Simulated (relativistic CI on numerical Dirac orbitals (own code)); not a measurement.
**Calculated levels, Rn69+**

Method of calculation: Dirac-Coulomb-Breit CI, KLI orbitals optimised for each configuration, model QED, unscaled Slater integrals (own radial code, finite nucleus).

Configuration list (outside the closed core [Ne]): 3s2 3p5, 3s2 3p4 3d, 3s 3p6, 3s 3p5 3d, 3s 3p4 3d2, 3p6 3d, 3s2 3p3 3d 4p, 3s2 3p4 4s, 3s 3p4 3d 4s, 3p6 4s, 3s2 3p4 4p, 3p6 4p, 3s2 3p3 3d2, 3s2 3p2 3d3, 3s 3p3 3d3, 3s2 3p2 3d2 4s, 3s2 3p2 3d2 4p. Double excitations out of closed p, d and f shells are left out; levels of such configurations are missing from the list, as are those of other unlisted configurations, and high levels can miss mixing partners.

The lowest level is 3s2 3p5 2P°_3/2, with 99 % of that term; Hund's rules for 3s2 3p5 give 2P° with J = 3/2, in agreement.

| No. | Configuration | Term | J | E (eV) | % | Next component (%) | jj configuration (%) |
| --- | --- | --- | --- | --- | --- | --- | --- |
| 1 | 3s2 3p5 | 2P° | 3/2 | 0.000 | 99 |  | 3p3/2^3 (99) |
| 2 | 3s2 3p4 3d | 2D | 3/2 | 286.700 | 34 | 34 4D | 3p3/2^2 3d3/2 (100) |
| 3 | 3s2 3p4 3d | 4D | 5/2 | 295.030 | 34 | 26 2F | 3p3/2^2 3d3/2 (98) |
| 4 | 3s2 3p4 3d | 4P | 1/2 | 295.899 | 52 | 25 2P | 3p3/2^2 3d3/2 (99) |
| 5 | 3s2 3p4 3d | 2F | 7/2 | 297.845 | 37 | 29 2G | 3p3/2^2 3d3/2 (100) |
| 6 | 3s2 3p4 3d | 2D | 3/2 | 322.424 | 64 | 19 4F | 3p3/2^2 3d3/2 (99) |
| 7 | 3s2 3p4 3d | 2F | 7/2 | 447.483 | 48 | 42 4D | 3p3/2^2 3d5/2 (100) |
| 8 | 3s2 3p4 3d | 4F | 9/2 | 449.651 | 67 | 32 2G | 3p3/2^2 3d5/2 (100) |
| 9 | 3s2 3p4 3d | 2P | 1/2 | 460.132 | 61 | 21 2S | 3p3/2^2 3d5/2 (99) |
| 10 | 3s2 3p4 3d | 2D | 5/2 | 485.477 | 56 | 21 4P | 3p3/2^2 3d5/2 (100) |
| 11 | 3s2 3p4 3d | 2P | 3/2 | 493.697 | 43 | 33 2D | 3p3/2^2 3d5/2 (99) |
| 12 | 3s2 3p4 3d | 2D | 5/2 | 498.684 | 61 | 18 4D | 3p3/2^2 3d5/2 (98) |
| 13 | 3s2 3p3 3d2 | 4F° | 3/2 | 592.109 | 28 | 25 2D° | 3p3/2 3d3/2^2 (99) |
| 14 | 3s2 3p3 3d2 | 4F° | 5/2 | 600.270 | 23 | 23 2F° | 3p3/2 3d3/2^2 (98) |
| 15 | 3s2 3p3 3d2 | 4D° | 1/2 | 600.890 | 47 | 27 2P° | 3p3/2 3d3/2^2 (99) |
| 16 | 3s2 3p3 3d2 | 2G° | 7/2 | 601.713 | 26 | 21 2F° | 3p3/2 3d3/2^2 (99) |
| 17 | 3s2 3p3 3d2 | 2P° | 3/2 | 632.468 | 22 | 19 2D° | 3p3/2 3d3/2^2 (98) |
| 18 | 3s2 3p5 | 2P° | 1/2 | 725.747 | 99 | 1 3s2 3p3 3d2 2P° | 3p1/2 3p3/2^4 (99) |
| 19 | 3s2 3p3 3d2 | 4G° | 9/2 | 749.211 | 33 | 17 6F° | 3p3/2 3d3/2 3d5/2 (100) |
| 20 | 3s2 3p3 3d2 | 2F° | 7/2 | 755.114 | 22 | 21 4F° | 3p3/2 3d3/2 3d5/2 (99) |
| 21 | 3s2 3p3 3d2 | 4D° | 3/2 | 768.261 | 34 | 18 2D° | 3p3/2 3d3/2 3d5/2 (99) |
| 22 | 3s2 3p3 3d2 | 4P° | 1/2 | 768.674 | 43 | 22 2S° | 3p3/2 3d3/2 3d5/2 (99) |
| 23 | 3s2 3p3 3d2 | 2F° | 5/2 | 769.150 | 25 | 18 4D° | 3p3/2 3d3/2 3d5/2 (99) |
| 24 | 3s2 3p3 3d2 | 4D° | 5/2 | 769.843 | 27 | 21 4P° | 3p3/2 3d3/2 3d5/2 (99) |
| 25 | 3s2 3p3 3d2 | 2H° | 11/2 | 770.911 | 40 | 33 4G° | 3p3/2 3d3/2 3d5/2 (98) |
| 26 | 3s2 3p3 3d2 | 2F° | 7/2 | 776.691 | 30 | 26 2G° | 3p3/2 3d3/2 3d5/2 (99) |
| 27 | 3s2 3p3 3d2 | 2G° | 7/2 | 791.599 | 23 | 20 2F° | 3p3/2 3d3/2 3d5/2 (97) |
| 28 | 3s2 3p3 3d2 | 2D° | 5/2 | 792.158 | 27 | 20 4F° | 3p3/2 3d3/2 3d5/2 (98) |
| 29 | 3s2 3p3 3d2 | 2P° | 3/2 | 796.432 | 24 | 16 4P° | 3p3/2 3d3/2 3d5/2 (98) |
| 30 | 3s2 3p3 3d2 | 2G° | 9/2 | 800.080 | 39 | 26 2H° | 3p3/2 3d3/2 3d5/2 (100) |

Energies count from the lowest computed level; ° marks odd parity. Filled j subshells are mostly left out of the jj labels.

The mean weight of the leading LS term, summed over parents, in these 30 levels is 42 %, and that of the leading jj configuration (from the same eigenvectors) 99 %, so jj coupling describes them better and the LS labels are nominal.

At this charge energies of transitions that change n are usually good to better than 1 %, and those within a shell (Δn = 0) to a few per cent.

LS names give the leading component of a level, which can be under half, so a name can repeat, a term be missing and a line seem to break the LS rules.

Run time: the run behind this needed 1.4 s on one thread of Arm Neoverse V1. The host was shared with other jobs, which can slow a run.
